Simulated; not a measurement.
Species: Ta3+. Configuration: [Xe] 4f14 5d2. Method: scalar-relativistic Kohn-Sham, exchange-only LDA, spin-unpolarised, spherical densities, point nucleus; computed with a radial shooting solver on a logarithmic mesh with Libxc functionals.

Local quantities along the radius. ELF = 1/(1 + alpha^2) is the electron localisation function; alpha = (tau - tau_W)/tau_unif compares the Pauli kinetic energy density with that of the uniform gas. tau is taken from the large components.

r (bohr),ELF,alpha
0.0006863,1.000,0.02238
0.0009154,0.999,0.02302
0.001221,0.999,0.02424
0.001641,0.999,0.02639
0.002189,0.999,0.02981
0.00292,0.999,0.03533
0.003895,0.998,0.04448
0.005195,0.996,0.06048
0.006984,0.992,0.09166
0.009315,0.977,0.1547
0.01242,0.919,0.2971
0.01657,0.719,0.6245
0.0221,0.414,1.189
0.02948,0.342,1.387
0.03963,0.555,0.8946
0.05286,0.736,0.5996
0.0705,0.653,0.7282
0.09403,0.372,1.300
0.1254,0.461,1.081
0.1686,0.719,0.6257
0.2249,0.542,0.9195
0.2999,0.271,1.642
0.4001,0.636,0.7571
0.5336,0.681,0.6850
0.7174,0.409,1.202
0.9568,0.395,1.238
1.276,0.590,0.8339
1.702,0.461,1.082
2.27,0.136,2.522
3.052,0.022,6.730
4.071,0.003,19.95
5.43,0.000,105.5

On this mesh the ELF has minima near r = 0.026, 0.11, 0.30, 0.83 bohr, which separate the shells, and maxima near 0.053 (0.74), 0.17 (0.72), 0.46 (0.71), 1.3 (0.59).

Self-consistent cycle (total energy in hartree, residual of the potential): 1: -15555.24215, 2e+01; 2: -15580.71662, 8e+00; 3: -15585.86566, 1e+00; 4: -15585.80772, 2e+00; 5: -15586.18367, 3e-01; 6: -15586.19807, 1e-01; 7: -15586.19920, 6e-02; 8: -15586.19989, 1e-02; 9: -15586.19992, 4e-04; 10: -15586.19992, 1e-05; 11: -15586.19992, 4e-05; 12: -15586.19992, 5e-06; 13: -15586.19992, 1e-08.

Time and hardware: the calculation behind this took 0.2 s (wall time) on one thread (processor not recorded).
